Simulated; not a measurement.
All-electron atom: the nobelium ion No49+ in [Kr] 4d10 4f7 (the NIST ground configuration).

All-electron calculation, non-relativistic Kohn-Sham, LB94 model potential, spin-polarised, spherical densities, point nucleus; open shells are filled with parallel spins first (spin-orbit coupling, left out, can overturn this in heavy ions); relativity is left out, which matters for an element this heavy. Program: a radial shooting solver on a logarithmic mesh with Libxc functionals.

Energy parts (eV):
part                   energy
kinetic             851400.51
electron-nucleus  -1895995.91
Hartree             205337.25
(The LB94 potential has no energy functional, so no total or exchange-correlation energy is given.)

Orbitals (lengths in bohr, moments of r in powers of bohr):
orbital  occ.  eigenvalue (eV)      <r>
1s down     1        -126920.2  0.01480
1s up       1        -126920.2  0.01480
2s down     1        -24291.02  0.06169
2s up       1        -24290.33  0.06169
2p down     3        -23659.38  0.05194
2p up       3        -23658.88  0.05194
3s up       1        -7904.440   0.1514
3s down     1        -7899.129   0.1512
3p up       3        -7590.753   0.1431
3p down     3        -7586.533   0.1430
3d up       5        -7004.837   0.1235
3d down     5        -7002.959   0.1233
4s up       1        -3483.073   0.3055
4s down     1        -3468.295   0.3061
4p up       3        -3333.020   0.3016
4p down     3        -3317.922   0.3021
4d up       5        -3056.489   0.2903
4d down     5        -3040.719   0.2909
4f up       7        -2687.887   0.2638
4f down     0        -2672.530   0.2640

The highest occupied level is 4f up at -2687.9 eV. The density falls to 0.001 e/bohr^3 at r = 0.87 bohr. For comparison, the ionisation energy in NIST's Atomic Spectra Database is 2570 eV (theoretical). In exact Kohn-Sham theory the highest level is minus the ionisation energy, but local and semilocal functionals leave it too shallow, through self-interaction and a potential that decays too fast; potentials with the right tail come closer. Summed over all electrons, <r^2> = 2.744 bohr^2, which gives a Langevin (diamagnetic) susceptibility term of -2.17 x 10^-6 cm^3/mol. The spin density at the nucleus is -2.99 e/bohr^3 (1s 0.08, 2s 1.08, 3s -24.35, 4s 20.20). Spin moment in Bohr magnetons: 7.

The calculation behind this took 0.18 s of wall time on one thread (processor not recorded).
